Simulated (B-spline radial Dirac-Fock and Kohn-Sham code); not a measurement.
## Elastic scattering of 2.52 keV electrons by the free astatine atom

Method: relativistic (Dirac) partial waves in the static field of the Dirac-Fock atom with Furness-McCarthy exchange, without polarisation or absorption potentials. Computed with a B-spline atomic structure program.

```csv
θ (°),dσ/dΩ (Å²/sr),Sherman function
5,18.7,0.000
10,3.05,0.002
15,0.918,0.002
20,0.407,-0.003
25,0.225,-0.014
30,0.137,-0.024
35,0.0902,-0.021
40,0.0645,0.001
45,0.0488,0.035
50,0.0380,0.072
55,0.0298,0.096
60,0.0232,0.094
65,0.0180,0.055
70,0.0142,-0.025
75,0.0117,-0.131
80,0.0108,-0.211
85,0.0112,-0.217
90,0.0127,-0.159
95,0.0145,-0.078
100,0.0160,0.001
105,0.0164,0.073
110,0.0151,0.141
115,0.0122,0.216
120,0.00821,0.315
125,0.00423,0.460
130,0.00177,0.456
135,0.00244,-0.279
140,0.00763,-0.301
145,0.0181,-0.210
150,0.0337,-0.147
155,0.0534,-0.104
160,0.0751,-0.074
165,0.0962,-0.051
170,0.114,-0.032
175,0.126,-0.015
```

The total elastic cross section is 2.10 Å², the first transport cross section 0.297 Å² and the second, weighted with (3/2) sin²θ, 0.295 Å². The mean deflection is ⟨1 − cos θ⟩ = 0.141, and 6.0 % of the collisions scatter beyond 90°.

On this grid of angles the cross section has minima near 80°, 130°.

Phase shifts modulo π (rad) for κ = −1 to −5: 0.121, 1.235, -0.544, 1.017, -0.199.
